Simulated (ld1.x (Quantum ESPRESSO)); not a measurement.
Logarithmic derivatives: francium (Fr), TM

```json
{
 "Element": "Fr",
 "Generator": "ld1.x (Quantum ESPRESSO) 7.5",
 "Type": "norm-conserving Troullier–Martins (Kleinman–Bylander form)",
 "Functional": "LDA (PZ)",
 "Relativity": "scalar-relativistic",
 "Frozen core": "[Xe] 4f14 5d10",
 "Valence charge": "9",
 "Reference configuration": "6s2 6p6 6d0 7s1 7p0",
 "Partial waves": "6s (bound): rc 2.00 bohr; 6p (bound): rc 3.05 bohr; 6d (bound, empty): rc 4.20 bohr",
 "Local potential": "the d channel",
 "Core correction": "a·sin(br)/r model core inside 1.60 bohr"
}
```

Occupied shells without a wave of their own: 7s. They enter only through the test configuration that unscreens the potential, and ld1.x also counts them in the model core charge.

The phase is arctan(r·u′/u) with u = r·R(r), unwrapped; energies in Ry, scanned from -4 to 5 Ry. A pole is an energy at which the radial function vanishes at the test radius. The pseudo phase is shifted by a multiple of π to meet the all-electron one at the reference energy, and phase errors are pseudo minus all-electron; the curves can meet again beyond the range given. Levels narrower than the energy grid can be missing from the lists of poles. n/a: not evaluated, since a narrow level or a reset projector energy made the automatic matching unsafe.

Problem. For each channel, where are the poles, and over which energies does the pseudopotential scatter like the atom?

Solution.

```json
{"channel": "s", "radius (bohr)": "4.55", "reference energy (Ry)": "-2.11", "poles, all-electron": "0.65, 3.84", "poles, pseudo": "0.45, 2.01", "unbroken range about the reference energy with phases within 0.05 rad": "n/a", "phase error 1 Ry above the reference energy (rad)": "n/a"}
{"channel": "p", "radius (bohr)": "4.55", "reference energy (Ry)": "-0.91", "poles, all-electron": "-0.86, 1.43, 4.88", "poles, pseudo": "-0.86, 1.35, 4.30", "unbroken range about the reference energy with phases within 0.05 rad": "below 0.2", "phase error 1 Ry above the reference energy (rad)": "-0.022"}
{"channel": "d", "radius (bohr)": "4.55", "reference energy (Ry)": "-0.02", "poles, all-electron": "0.42, 2.78", "poles, pseudo": "0.42, 2.64", "unbroken range about the reference energy with phases within 0.05 rad": "below 1.2", "phase error 1 Ry above the reference energy (rad)": "-0.014"}
```

ld1.x takes every shell without a wave as core, so the model core holds the 7s electrons as well and exchange and correlation see them twice. This cancels in the reference configuration, but the file is broken for other ones, and its errors say nothing about a proper core correction.

Phases in the d channel:

```
E (Ry)  all-electron  pseudo
 -4.00         1.460   1.460
 -3.76         1.457   1.457
 -3.52         1.453   1.453
 -3.28         1.448   1.448
 -3.04         1.444   1.444
 -2.80         1.438   1.438
 -2.56         1.432   1.432
 -2.32         1.425   1.425
 -2.08         1.416   1.416
 -1.84         1.406   1.406
 -1.60         1.393   1.393
 -1.36         1.377   1.377
 -1.12         1.355   1.355
 -0.88         1.324   1.324
 -0.64         1.273   1.273
 -0.40         1.171   1.171
 -0.16         0.825   0.825
  0.08        -0.928  -0.929
  0.32        -1.492  -1.493
  0.56        -1.647  -1.649
  0.80        -1.760  -1.766
  1.04        -1.921  -1.940
  1.28        -2.380  -2.497
  1.52        -3.823  -3.981
  1.76        -4.381  -4.429
  2.00        -4.542  -4.569
  2.24        -4.620  -4.639
  2.48        -4.668  -4.686
  2.72        -4.705  -4.724
  2.96        -4.736  -4.758
  3.20        -4.766  -4.796
  3.44        -4.800  -4.846
  3.68        -4.845  -4.929
  3.92        -4.915  -5.134
  4.16        -5.066  -6.196
  4.40        -5.647  -7.413
  4.64        -7.172  -7.641
  4.88        -7.565  -7.726
```

The run behind this needed 3.9 s on one thread (processor not recorded).
